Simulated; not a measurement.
Nudged elastic band run: C2H8GeO

input.yaml

```yaml
crystal:
  periodic: [false, false, false]
  atoms:
    - { symbol: Ge, position_ang: [0.021769, -0.052931, 0.186137] }
    - { symbol: H, position_ang: [-0.022113, -0.167665, 1.745998] }
    - { symbol: O, position_ang: [1.743515, 0.137293, -0.350609] }
    - { symbol: H, position_ang: [2.2926, -0.595491, -0.017778] }
    - { symbol: C, position_ang: [-0.839197, 1.586627, -0.440534] }
    - { symbol: H, position_ang: [-1.918067, 1.583732, -0.187259] }
    - { symbol: H, position_ang: [-0.366359, 2.471899, 0.027457] }
    - { symbol: H, position_ang: [-0.731602, 1.668771, -1.540146] }
    - { symbol: C, position_ang: [-0.772232, -1.659921, -0.627276] }
    - { symbol: H, position_ang: [-1.82899, -1.767033, -0.307329] }
    - { symbol: H, position_ang: [-0.742507, -1.58191, -1.73252] }
    - { symbol: H, position_ang: [-0.225519, -2.575373, -0.32364] }
basis:
  gaussian: { orbitals: def2-SVP }
hamiltonian:
  xc: pbe
neb:
  order_check: false
  images: 5
  f_tol: 0.05
  max_iterations: 60
  final_atoms:
    - { symbol: Ge, position_ang: [-0.90692276, 0.06475678, 0.72926623] }
    - { symbol: H, position_ang: [1.57184905, -0.55380177, 1.57700383] }
    - { symbol: O, position_ang: [1.3817531, -0.0525641, 0.75873341] }
    - { symbol: H, position_ang: [1.57611757, -0.68307412, 0.03408014] }
    - { symbol: C, position_ang: [-0.84191541, 1.55077848, -0.64364743] }
    - { symbol: H, position_ang: [-1.851386, 1.62503273, -1.10586525] }
    - { symbol: H, position_ang: [-0.61895447, 2.5307254, -0.1755675] }
    - { symbol: H, position_ang: [-0.113894, 1.36541518, -1.46148195] }
    - { symbol: C, position_ang: [-0.86980148, -1.47321892, -0.61576796] }
    - { symbol: H, position_ang: [-0.63860194, -2.45033086, -0.14152847] }
    - { symbol: H, position_ang: [-1.89278311, -1.56478793, -1.04413738] }
    - { symbol: H, position_ang: [-0.18416255, -1.31093288, -1.47858667] }
  initial_path:
    images:
      - { positions_ang: [[0.021769, -0.052931, 0.186137], [-0.022113, -0.167665, 1.745998], [1.743515, 0.137293, -0.350609], [2.2926, -0.595491, -0.017778], [-0.839197, 1.586627, -0.440534], [-1.918067, 1.583732, -0.187259], [-0.366359, 2.471899, 0.027457], [-0.731602, 1.668771, -1.540146], [-0.772232, -1.659921, -0.627276], [-1.82899, -1.767033, -0.307329], [-0.742507, -1.58191, -1.73252], [-0.225519, -2.575373, -0.32364]] }
      - { positions_ang: [[0.01547679, -0.03481717, 0.12303863], [0.29986373, -0.11007122, 1.65476301], [1.7993061, 0.09605497, -0.07131353], [2.27254253, -0.70903182, 0.10985916], [-0.87239448, 1.58961251, -0.50772183], [-1.94284499, 1.50088351, -0.41640836], [-0.54978242, 2.44089694, 0.06630254], [-0.63494335, 1.77161592, -1.54615443], [-0.82044122, -1.64099259, -0.63420013], [-1.68699996, -1.88461197, -0.13633508], [-1.05756456, -1.49268253, -1.61924962], [-0.21092018, -2.47885855, -0.59007937]] }
      - { positions_ang: [[0.00918458, -0.01670335, 0.05994026], [0.62184047, -0.05247744, 1.56352803], [1.85509721, 0.05481694, 0.20798194], [2.25248507, -0.82257264, 0.23749633], [-0.90559196, 1.59259802, -0.57490965], [-1.96762298, 1.41803502, -0.64555772], [-0.73320583, 2.40989487, 0.10514809], [-0.5382847, 1.87446084, -1.55216287], [-0.86865044, -1.62206417, -0.64112426], [-1.54500992, -2.00219094, 0.03465884], [-1.37262212, -1.40345506, -1.50597924], [-0.19632136, -2.3823441, -0.85651874]] }
      - { positions_ang: [[0.00289237, 0.00141048, -0.00315811], [0.9438172, 0.00511634, 1.47229304], [1.91088831, 0.01357892, 0.48727742], [2.2324276, -0.93611346, 0.36513349], [-0.93878944, 1.59558354, -0.64209748], [-1.99240097, 1.33518653, -0.87470708], [-0.91662925, 2.37889281, 0.14399363], [-0.44162606, 1.97730576, -1.5581713], [-0.91685966, -1.60313576, -0.64804839], [-1.40301988, -2.11976991, 0.20565276], [-1.68767969, -1.31422759, -1.39270886], [-0.18172254, -2.28582965, -1.12295811]] }
      - { positions_ang: [[-0.30037934, 0.02252592, 0.24098333], [1.15316115, -0.1811897, 1.50719664], [1.73450991, -0.00846876, 0.57776275], [2.01365759, -0.85176701, 0.25478237], [-0.9064981, 1.58064852, -0.64261413], [-1.94539598, 1.43180193, -0.9517598], [-0.81740432, 2.42950368, 0.03747325], [-0.33238204, 1.77334223, -1.52594152], [-0.9011736, -1.55983014, -0.63728825], [-1.1482139, -2.2299569, 0.08992568], [-1.7560475, -1.3977477, -1.27651837], [-0.18253588, -1.96086406, -1.24150097]] }
      - { positions_ang: [[-0.60365105, 0.04364135, 0.48512478], [1.3625051, -0.36749573, 1.54210023], [1.55813151, -0.03051643, 0.66824808], [1.79488758, -0.76742057, 0.14443126], [-0.87420676, 1.5657135, -0.64313078], [-1.89839099, 1.52841733, -1.02881252], [-0.7181794, 2.48011454, -0.06904712], [-0.22313802, 1.56937871, -1.49371174], [-0.88548754, -1.51652453, -0.6265281], [-0.89340792, -2.34014388, -0.0258014], [-1.82441531, -1.48126782, -1.16032787], [-0.18334921, -1.63589847, -1.36004382]] }
      - { positions_ang: [[-0.90692276, 0.06475678, 0.72926623], [1.57184905, -0.55380177, 1.57700383], [1.3817531, -0.0525641, 0.75873341], [1.57611757, -0.68307412, 0.03408014], [-0.84191541, 1.55077848, -0.64364743], [-1.851386, 1.62503273, -1.10586525], [-0.61895447, 2.5307254, -0.1755675], [-0.113894, 1.36541518, -1.46148195], [-0.86980148, -1.47321892, -0.61576796], [-0.63860194, -2.45033086, -0.14152847], [-1.89278311, -1.56478793, -1.04413738], [-0.18416255, -1.31093288, -1.47858667]] }
```

Command:

```bash
$ dft run input.yaml --threads 4 --pin off --max-ram 5120MiB --backend cpu --events-out ev --progress --plain --runs-dir out
```

Output, in part (warnings, iteration lines, the closing report on the highest movable image, with atoms numbered from 0):

```
NEB end point (image 0): max|allowed force component| = 1.700e-2 eV/Å (the criterion of neb.relax_end_points is 1.000e-2)
NEB end point (image 6): max|allowed force component| = 2.534e-2 eV/Å (the criterion of neb.relax_end_points is 1.000e-2)
NEB iter   1: max|band force component| = 3.972e0 eV/Å  barrier→ = 3.3371 eV  barrier← = 2.0341 eV  Δτ_max = 0.2000 Å  (194 SCF iters)
NEB iter   2: max|band force component| = 1.299e0 eV/Å  barrier→ = 2.4949 eV  barrier← = 1.1919 eV  Δτ_max = 0.1995 Å  (169 SCF iters)
NEB iter   3: max|band force component| = 1.126e0 eV/Å  barrier→ = 2.1340 eV  barrier← = 0.8310 eV  Δτ_max = 0.1984 Å  (150 SCF iters)
NEB iter   4: max|band force component| = 1.060e0 eV/Å  barrier→ = 1.6634 eV  barrier← = 0.3604 eV  Δτ_max = 0.1843 Å  (150 SCF iters)
NEB iter   5: max|band force component| = 5.623e-1 eV/Å  barrier→ = 1.5735 eV  barrier← = 0.2705 eV  CI = image 4  Δτ_max = 0.1981 Å  (144 SCF iters)
NEB iter   6: max|band force component| = 8.522e-1 eV/Å  barrier→ = 1.7458 eV  barrier← = 0.4428 eV  CI = image 4  Δτ_max = 0.1984 Å  (149 SCF iters)
NEB iter   7: max|band force component| = 1.294e0 eV/Å  barrier→ = 2.0844 eV  barrier← = 0.7813 eV  CI = image 4  Δτ_max = 0.1004 Å  (153 SCF iters)
NEB iter   8: max|band force component| = 1.202e0 eV/Å  barrier→ = 2.1095 eV  barrier← = 0.8064 eV  CI = image 4  Δτ_max = 0.2000 Å  (141 SCF iters)
NEB iter   9: max|band force component| = 1.409e0 eV/Å  barrier→ = 2.3043 eV  barrier← = 1.0013 eV  CI = image 4  Δτ_max = 0.0998 Å  (147 SCF iters)
NEB iter  10: max|band force component| = 4.901e-1 eV/Å  barrier→ = 2.2460 eV  barrier← = 0.9429 eV  CI = image 4  Δτ_max = 0.0823 Å  (142 SCF iters)
NEB iter  11: max|band force component| = 2.792e-1 eV/Å  barrier→ = 2.2273 eV  barrier← = 0.9243 eV  CI = image 4  Δτ_max = 0.1170 Å  (144 SCF iters)
NEB iter  12: max|band force component| = 2.599e-1 eV/Å  barrier→ = 2.2208 eV  barrier← = 0.9178 eV  CI = image 4  Δτ_max = 0.1189 Å  (141 SCF iters)
NEB iter  13: max|band force component| = 9.731e-2 eV/Å  barrier→ = 2.2169 eV  barrier← = 0.9139 eV  CI = image 4  Δτ_max = 0.0785 Å  (142 SCF iters)
NEB iter  14: max|band force component| = 6.753e-2 eV/Å  barrier→ = 2.2162 eV  barrier← = 0.9131 eV  CI = image 4  Δτ_max = 0.1015 Å  (143 SCF iters)
NEB iter  15: max|band force component| = 3.482e-2 eV/Å  barrier→ = 2.2158 eV  barrier← = 0.9128 eV  CI = image 4  Δτ_max = 0.0000 Å  (286 SCF iters)
Total energy: -60744.09826464 eV, -2232.3044373969 hartree
Atom 0 at    -0.445813    -0.005218     0.471862 Å, force    -0.002606    -0.009850    -0.000025 eV/Å
Atom 1 at     0.768874    -0.017999     1.574247 Å, force     0.000829     0.001731    -0.002381 eV/Å
Atom 2 at     1.636360     0.007885     0.457502 Å, force     0.007268    -0.004797     0.001444 eV/Å
Atom 3 at     1.909606    -0.934481     0.437502 Å, force    -0.006232     0.007765     0.001566 eV/Å
Atom 4 at    -0.810063     1.585566    -0.645611 Å, force     0.002866     0.000239    -0.000022 eV/Å
Atom 5 at    -1.896000     1.671945    -0.852996 Å, force     0.000680     0.000207    -0.000590 eV/Å
Atom 6 at    -0.469909     2.507941    -0.137710 Å, force    -0.000119    -0.002645    -0.000106 eV/Å
Atom 7 at    -0.268208     1.478702    -1.607989 Å, force    -0.002364     0.002906    -0.001238 eV/Å
Atom 8 at    -0.885069    -1.587392    -0.647592 Å, force     0.006290     0.014034     0.003827 eV/Å
Atom 9 at    -0.608094    -2.533751    -0.143875 Å, force    -0.000662    -0.003833    -0.000092 eV/Å
Atom 10 at    -1.974005    -1.611902    -0.857252 Å, force    -0.004848    -0.002742    -0.000908 eV/Å
Atom 11 at    -0.346381    -1.513298    -1.615586 Å, force    -0.001103    -0.003015    -0.001474 eV/Å
Dipole moment:    -0.137602    -0.260252    -0.127954 e Å
```

The run converged. Neighbouring images differ by up to 2.2 eV, so the band resolves the path poorly. A vibrational analysis at the climbing image gives one clearly imaginary mode, 1136i cm⁻¹: a first-order saddle point. The orbitals stay closed-shell, which can raise the energy where a bond breaks towards radicals; this wasn't checked here.

Final band (atoms are numbered from 1 in the order of the input):

```csv
image,path coordinate (Å),energy (kcal/mol),Ge1–H2 (Å),H2–O3 (Å)
0,0.00,0.0,1.56,2.76
1,1.25,0.7,1.56,2.75
2,2.50,0.6,1.56,2.76
3,3.76,1.0,1.56,2.65
4,5.01,51.1,1.64,1.41
5,5.85,31.1,2.44,0.98
6,6.70,30.0,2.69,0.98
```

Run time: 61 s on 4 threads of Intel(R) Xeon(R) Platinum 8488C (Sapphire Rapids), on a shared host, peak memory 0.19 GiB.
